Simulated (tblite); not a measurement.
**Question.** Give a GFN2-xTB geometry of InChI=1S/C7H5F2/c1-2-7(9)4-3-6(7)5-8/h1,3-4H,5H2/t7-/m1/s1. (Doublet state.)

**Answer.** 
```
atom  x, y, z in Å
C1     2.697   -0.881    0.380
C2     1.686   -0.314    0.679
C3     0.471    0.381    1.039
F4     0.254    0.302    2.404
C5     0.312    1.772    0.431
C6    -0.758    1.338   -0.333
C7    -0.754    0.044    0.183
C8    -1.537   -1.193    0.049
F9    -2.432   -1.111   -0.987
H10    3.583   -1.375    0.112
H11    0.860    2.679    0.564
H12   -1.372    1.812   -1.076
H13   -0.885   -2.056   -0.149
H14   -2.123   -1.397    0.960
```

Orientation and origin are arbitrary. Atoms count from 1 in this order. C5 (carbon bonded to 2 C and H) is planar (angles 137.0°, 132.2° and 90.8°, sum 360.0°, 0.01 Å off the plane of its three neighbours). C6 (carbon bonded to 2 C and H) is planar (angles 133.2°, 131.9° and 94.8°, sum 360.0°, 0.01 Å off the plane of its three neighbours). C7 (carbon bonded to 3 C) is planar (angles 138.3°, 131.4° and 90.3°, sum 360.0°, 0.00 Å off the plane of its three neighbours). The 7 C–C bonds span 1.197 Å (C1≡C2, drawn triple) to 1.532 Å (C3–C7, drawn single), a spread of 0.335 Å.

Bonds between heavy atoms (Å): C1≡C2 1.197, C2–C3 1.445, C3–F4 1.384, C3–C5 1.526, C5–C6 1.385, C6=C7 1.392, C7–C8 1.471, C8–F9 1.371, C3–C7 1.532.

Computed geometry: GFN2-xTB, gas phase. This method treats the open shell by occupation alone, without spin polarisation.

Point group: C1 (no symmetry element, even within 0.4 Å). Its GFN2-xTB frequencies are all real (lowest 37 cm⁻¹). Torsions: C6–C7–C8–F9 10°.

Hardware: one thread of an Arm Neoverse V1, shared host. Cost: 0.5 s. This is the geometry optimisation.

One conformer stands for the species.
